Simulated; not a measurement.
Consider the formal exchange of groups at a B–Si bond: `F[Si](F)(F)B(Cl)Cl` + CH₄ → `CB(Cl)Cl` + `F[SiH](F)F`.

Gas-phase electronic energies from the program, PBE0-D4/def2-TZVP geometries. CBS: MP2 limit from def2 TZ/QZ plus the TZ coupled-cluster correction, frozen cores. This one scheme is used for every species. Functionals use def2-TZVPP. Each species was taken in one conformer, which may not be the lowest.

Problem. Is it downhill or uphill in electronic energy at CCSD(T)/CBS, and by how much? (An estimate is asked.)

Solution. The calculation gave: Downhill: ΔE = -34.5 kJ/mol.

Problem. What do these levels give: LDA (SPW92), r2SCAN0-D4, BHLYP-D4, RPA@PBE/def2-TZVPP, HF/def2-SVP, MP2/def2-TZVPP? (Estimate.)

Solution. The program gave: LDA (SPW92) -29.3, r2SCAN0-D4 -34.3, BHLYP-D4 -31.9, RPA@PBE/def2-TZVPP -30.9, HF/def2-SVP -46.6, MP2/def2-TZVPP -40.0 kJ/mol.

Largest T1 diagnostic among the species: 0.013.

From r2SCAN to r2SCAN0 (25 % exact exchange), in def2-TZVPP and without D4, ΔE moves by −4.6 kJ/mol. In def2-TZVPP, CCSD(T) changes the Hartree–Fock value by +12.1 kJ/mol (the triples alone add +2.5 kJ/mol) and MP2 changes it by +6.5 kJ/mol. Leaving LDA and LC-ωPBE aside and taking each functional with its dispersion term where it has one, the values, not all of them listed here, spread over 19.2 kJ/mol, from PBE-QIDH to revPBE-D4. LDA lies −5.3 kJ/mol from PBE without D4.

Wall-clock times of runs on species here (5 to 7 atoms): CCSD(T)/def2-SVP single point (4 runs), 0.2 to 9.5 s each; PBE0-D4/def2-TZVP vibrational analysis (4 runs), 1.7 s to 3.4 min each. They ran on 2 to 4 threads of Arm Neoverse V1 (where recorded). Some hosts were shared with other jobs. The program was a development build.
